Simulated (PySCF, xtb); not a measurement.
C3H9FSi2, SMILES F/C=C(/[SiH3])C[SiH3].

GFN2-xTB (xtb) at its own geometry gives an orbital gap of 4.10 eV and a dipole moment of 1.84 D.

Geometry: B3LYP-D3(BJ)/def2-SVP. The structure was generated by enumeration; whether it is a known compound was not checked. The values are those of a single conformer.

Q: What does PBE/def2-TZVP (PySCF) give? (An estimate is asked for; the answer gives what the named calculation found.)

A: gap 4.85 eV (levels -6.09 and -1.23 eV), dipole 0.70 D.
